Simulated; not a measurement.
Gas-phase electronic energies from the program, PBE0-D4/def2-TZVP geometries. CCSD(T)/CBS adds triple-zeta CCSD(T) − MP2 to the extrapolated MP2 energy (def2 sets, frozen cores). This one scheme is used for every species. DFT in def2-TZVPP. For Br outer-core shells are correlated without core-valence functions, which leaves a few kJ/mol of doubt a bond. Scalar relativity is left out up to krypton.

Reaction (hydrogenolysis of a Zn–C bond): `[CH3][Zn][Br]` + H₂ → `[ZnH][Br]` + CH₄

CCSD(T)/CBS gives -32.7 kJ/mol.

Task: Another level gave -39.2 kJ/mol. Which?
A. B97M-V/def2-TZVPP
B. BHLYP-D4/def2-TZVPP
C. MP2/def2-TZVPP
D. PBE0-D4/def2-TZVPP

Result: D. PBE0-D4 -39.2, BHLYP-D4 -47.0, MP2/def2-TZVPP -28.6, B97M-V -51.9 kJ/mol.

Largest T1 diagnostic among the species: 0.012.

From BLYP to BHLYP (50 % exact exchange), in def2-TZVPP and without D4, ΔE moves by −9.4 kJ/mol. In def2-TZVPP, CCSD(T) changes the Hartree–Fock value by +27.2 kJ/mol (the triples alone add +4.7 kJ/mol) and MP2 by +35.9 kJ/mol. At CCSD(T), def2-SVP lies −12.7 kJ/mol from the extrapolated value and def2-TZVPP −4.6 kJ/mol.

Wall-clock times of runs on species here (2 to 6 atoms): CCSD(T)/def2-SVP single point (2 runs), 0.1 to 0.2 s each on 2 threads; PBE0-D4/def2-TZVP relaxation (4 runs), 0.15 to 10 s each on 2 to 4 threads. The processor was Arm Neoverse V1 (where recorded). Some hosts were shared with other jobs. The program was a development build.
